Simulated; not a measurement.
Consider the redistribution: `[NH2][In]([NH2])[Br]` + `C[SiH](O)F` → `[NH2][In]([F])[Br]` + `C[SiH](N)O`.

Calculated with an electronic-structure code (gas phase, PBE0-D4/def2-TZVP geometries, no zero-point term in ΔE). CBS: MP2 limit from def2 TZ/QZ plus the TZ coupled-cluster correction, frozen cores. DFT in def2-TZVPP. B3LYP here is the variant with VWN-RPA as its local correlation; programs differ in this. Elements past krypton have def2 core potentials. For Br, In outer-core shells are correlated without core-valence functions, which leaves a few kJ/mol of doubt a bond. Scalar relativity is left out up to krypton. One conformer a species, not always the lowest.

| level | ΔE (kJ/mol) | difference from CCSD(T)/CBS |
| --- | --- | --- |
| LDA (SPW92) | 46.3 | -3.6 |
| PBE0-D4 | 42.4 | -7.5 |
| B3LYP-D4 | 42.4 | -7.5 |
| r2SCANh-D4 | 44.1 | -5.8 |
| BHLYP-D4 | 45.6 | -4.3 |
| B2PLYP | 46.9 | -3.0 |
| PBE0 | 43.0 | -6.9 |
| r2SCANh | 44.2 | -5.7 |
| RPA@PBE/def2-TZVPP | 51.8 | 1.9 |
| MP2/def2-SVP | 36.1 | -13.8 |
| CCSD/def2-SVP | 35.9 | -14.0 |
| CCSD(T)/def2-SVP | 36.7 | -13.2 |
| SCS-MP2/def2-TZVPP | 52.8 | 2.9 |
| HF/def2-QZVPP | 45.6 | -4.3 |
| MP2/CBS(def2) | 52.9 | 3.0 |
| CCSD/CBS(def2) | 50.1 | 0.2 |
| CCSD(T)/CBS | 49.9 | 0 |

Largest T1 diagnostic among the species: 0.013.

From PBE to PBE0 (25 % exact exchange), in def2-TZVPP and without D4, ΔE moves by +3.4 kJ/mol. Leaving LDA and LC-ωPBE aside and taking each functional with its dispersion term where it has one, the values, not all of them listed here, spread over 13.6 kJ/mol, from revPBE-D4 to PBE-QIDH. LDA lies +6.7 kJ/mol from PBE without D4.

CCSD(T)/CBS has its own doubt, a few kJ/mol and more with outer-core shells, so smaller differences from it don't rank the levels.

Wall times of runs on species here (6 to 11 atoms): revPBE-D4/def2-TZVPP single point (4 runs), 1.1 to 2.5 s each; BHLYP-D4/def2-TZVPP single point (4 runs), 1.6 to 3.8 s each; B3LYP-D4/def2-TZVPP single point (4 runs), 2.4 to 6 s each; CCSD(T)/def2-SVP single point (4 runs), 3.1 to 8.5 s each; PBE0-D4/def2-TZVP relaxation (4 runs), 18 to 35 s each; PBE0-D4/def2-TZVP vibrational analysis (4 runs), 78 s to 2.5 min each. They ran on 2 to 4 threads of Arm Neoverse V1 (where recorded). Some hosts were shared, so the times are rough. The program was a development build.
